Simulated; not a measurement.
Species: Md LXIX. Configuration: [Ar] 3d10 4s2 4p2 7d1 (not the ground configuration).

Method: Dirac Kohn-Sham, PBE, spin-unpolarised, spherical densities, finite nucleus; open shells fill j = l - 1/2 first; Fermi nuclear charge, rms radius 5.89 fm (estimated from 0.836 A^(1/3) + 0.57 fm); computed with a radial shooting solver on a logarithmic mesh with Libxc functionals.

Energy parts (eV):
total: -857444.73
kinetic: 1143724.01
electron-nucleus: -2120751.54
Hartree: 130168.21
exchange-correlation: -10585.41

Orbitals (lengths in bohr, moments of r in powers of bohr):
| orbital | occ. | eigenvalue (eV) | <1/r> | small-component weight |
|---|---|---|---|---|
| 1s1/2 | 2 | -150320.7 | 146.4 | 1.59e-01 |
| 2s1/2 | 2 | -32733.85 | 37.97 | 3.83e-02 |
| 2p1/2 | 2 | -31881.75 | 38.05 | 3.86e-02 |
| 2p3/2 | 4 | -25699.26 | 25.47 | 3.13e-02 |
| 3s1/2 | 2 | -11605.84 | 13.89 | 1.38e-02 |
| 3p1/2 | 2 | -11221.52 | 13.82 | 1.37e-02 |
| 3p3/2 | 4 | -9702.968 | 10.48 | 1.17e-02 |
| 3d3/2 | 4 | -9123.459 | 10.35 | 1.15e-02 |
| 3d5/2 | 6 | -8828.426 | 9.745 | 1.10e-02 |
| 4s1/2 | 2 | -5695.267 | 6.668 | 6.38e-03 |
| 4p1/2 | 2 | -5523.250 | 6.598 | 6.31e-03 |
| 4p3/2 | 0 | -4987.647 | 5.413 | 5.63e-03 |
| 7d3/2 | 1 | -1430.875 | 1.571 | 1.51e-03 |
| 7d5/2 | 0 | -1413.294 | 1.537 | 1.49e-03 |

The highest occupied level is 7d3/2 at -1430.9 eV. The configuration is held as typed, so some empty levels lie below it. The electron density at the nucleus is 1.33e+07 e/bohr^3. The density falls to 0.001 e/bohr^3 at r = 1.64 bohr. Summed over all electrons, <r^2> = 1.600 bohr^2, which gives a Langevin (diamagnetic) susceptibility term of -1.27 x 10^-6 cm^3/mol.

Time and hardware: the calculation behind this took 0.07 s of wall time on one thread (processor not recorded).
